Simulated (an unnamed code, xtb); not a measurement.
One start relaxed at several levels (xtb for GFN2-xTB, else the unnamed code in def2-TZVP; the unnamed code runs restricted): isotetrasilane (intended: SMILES [SiH3][SiH]([SiH3])[SiH3]), flat 2D drawing taken as the geometry.

```xyz
14

Si    -0.9123    -1.4121     1.7504
Si    -0.6493     0.2045     0.0967
Si    -0.3862     1.8210    -1.5569
Si     1.5486    -0.4880    -0.2305
H     -1.0778    -2.4290     2.7907
H     -2.2962    -0.9761     1.9565
H      0.4408    -1.9688     1.6729
H     -2.0505     0.6459     0.3054
H     -0.2206     2.8387    -2.5980
H     -1.7699     2.2569    -1.3509
H      1.0070     1.5125    -1.8882
H      2.9318    -0.9237    -0.4364
H      1.8817     0.4694    -1.2893
H      1.5528    -1.5513     0.7778
```
Charge 0, spin multiplicity 1.

The start has about C2v symmetry, which a relaxation tends to keep; saddle points are then followed down their imaginary modes, and whether a run stops on one can hang on numerical noise. Bonds are judged by distance (1.2 times the sum of covalent radii, 1.32 for bridging hydrogen, 1.5 where pieces are held stiffly; atoms across a flat four-ring of two O, N, S or halogen bridges, and doubly bridged s-block atoms, are not joined).

| level | first stationary point | lowering from it (kcal/mol) | final structure | point group | Si–Si bonds (Å) | Si–H bonds (Å) | lowest mode (cm⁻¹) | rough cost (core-s, shared machine) |
|---|---|---|---|---|---|---|---|---|
| GFN2-xTB | minimum | 0.0 | same bonds | C1 | 2.328 | 1.465 to 1.484 | 33 | - |
| PBE | first-order saddle, 86i cm⁻¹ | 0.8 | same bonds | C3v | 2.350 | 1.497 to 1.503 | 75 | 800 |
| PBE0 | saddle of order 5, 2521i, 1154i, 663i, 316i, 216i cm⁻¹ (imaginary values below 40 cm⁻¹ count as noise) | 230.7 | same bonds | C3v | 2.341 | 1.488 to 1.493 | 75 | 1000 |

GFN2-xTB: The run left the plane of its flat start without a push: numerical noise or an electronic solution of lower symmetry broke it.
PBE: At the first point: The run left the plane of its flat start without a push: numerical noise or an electronic solution of lower symmetry broke it.
PBE0: At the first point: The run stayed flat (C2v), with all four silicon atoms planar; the 2521i cm⁻¹ mode moves hydrogens out of the plane. So large an imaginary wavenumber can signal a nearby electronic state, though the determinant passed its stability check.
PBE0: The large drop comes as the four planar silicon atoms become tetrahedral; the PBE run had already left the plane before its first stationary point, hence its small lowering.
